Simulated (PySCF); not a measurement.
Isomers of C4H7ClSi side by side.

PySCF, CAM-B3LYP/def2-SVPD, density fitting, gas phase; each molecule at its own GFN2-xTB geometry, one conformer. Singlet excitations by full TDDFT with frozen cores and triplets by Tamm–Dancoff TDDFT. 

Torsions of the conformers computed, which needn't be the lowest (atom-mapped SMILES):
- `[Cl:1][CH2:2]/[CH:3]=[C:4]1/[CH2:5][SiH2:6]1`: Cl1–C2–C3–C4 108°
- `[CH3:1][C@@H:2]1[CH:3]=[C:4]1[SiH2:5][Cl:6]`: C3–C4–Si5–Cl6 -127°
- `[SiH3:1][CH2:2][C@@H:3]1[CH:4]=[C:5]1[Cl:6]`: Si1–C2–C3–C4 145°
- `[Cl:1][CH2:2][C:3]1=[CH:4][CH2:5][SiH2:6]1`: Cl1–C2–C3–C4 119°
- `[Cl:1][CH2:2]/[CH:3]=[C:4]1\[CH2:5][SiH2:6]1`: Cl1–C2–C3–C4 -112°
- `[Cl:1][SiH2:2][C@H:3]1[CH:4]=[CH:5][CH2:6]1`: Cl1–Si2–C3–C4 -170°

The conformers of `Cl[C@H]1C=CC[SiH2]1` aren't listed.

Reference: `ClC/C=C1/C[SiH2]1`, with HOMO energy -8.80 eV, LUMO energy 0.22 eV, lowest singlet excitation 5.21 eV, lowest triplet excitation 3.95 eV and mean polarisability 92.7 au.

Changes against it:

```
           molecule  Δ electronic energy (kcal/mol)  Δ HOMO energy (eV)  Δ LUMO energy (eV)  Δ lowest singlet excitation (eV)  Δ lowest triplet excitation (eV)  Δ mean polarisability (au)
    ClCC1=CC[SiH2]1                           -20.1               -0.07               +0.41                             +1.16                             +0.26                        -6.9
  ClC/C=C1\C[SiH2]1                            +0.2               +0.09                0.00                             -0.03                             +0.02                        +0.3
   C=C1C[SiH](Cl)C1                           -54.9               +0.22               +0.61                             +1.35                             +0.22                        -8.5
Cl[SiH2][C@H]1C=CC1                           -41.7               +0.18               +0.68                             +1.37                             +0.32                       -10.7
Cl[C@H]1C=CC[SiH2]1                           -37.1               -0.03               +0.46                             +0.94                             +0.37                        -9.0
```

Rows whose labels were lost:

```csv
row,Δ electronic energy (kcal/mol),Δ HOMO energy (eV),Δ LUMO energy (eV),Δ lowest singlet excitation (eV),Δ lowest triplet excitation (eV),Δ mean polarisability (au)
P,+17.5,+0.28,+0.63,+0.91,+0.06,-7.1
Q,-25.5,+0.01,-0.08,+0.14,-0.24,-9.0
R,-16.3,-0.55,+0.03,+0.36,+0.84,-2.6
```

Question: Which row belongs to which of `C[SiH2]C#CCCl`, `C[C@@H]1C=C1[SiH2]Cl` and `[SiH3]C[C@@H]1C=C1Cl`?

Answer: P = `[SiH3]C[C@@H]1C=C1Cl`, Q = `C[C@@H]1C=C1[SiH2]Cl` and R = `C[SiH2]C#CCCl`. P and Q are told apart most clearly by the electronic energy (+17.5 against -25.5 kcal/mol); P and R are told apart most clearly by the electronic energy (+17.5 against -16.3 kcal/mol); Q and R are told apart most clearly by the lowest triplet excitation (-0.24 against +0.84 eV).

Question: Fit a straight line for the change of the mean polarisability against that of the LUMO energy over the labelled rows, and test it on P, Q and R.

Answer: Over the 5 labelled rows the slope is -15.6 au/eV, the intercept -0.2 au, r = -0.97 and the standard error 1.2 au. P: predicted -10.1, computed -7.1 au; Q: predicted +1.0, computed -9.0 au; R: predicted -0.7, computed -2.6 au. The mean miss is 5 au, against 2.2 au for guessing the labelled rows' mean: the line is of no use for them.

Time and hardware: 9 timed runs behind this (TDDFT CAM-B3LYP/def2-SVPD; inputs of 13 atoms) needed 40 s to 1.9 min of wall time each (median 88 s), on one thread of Intel Xeon at 2.5 GHz or Intel Xeon at 2.7 GHz. The hosts were shared, so the times are rough.
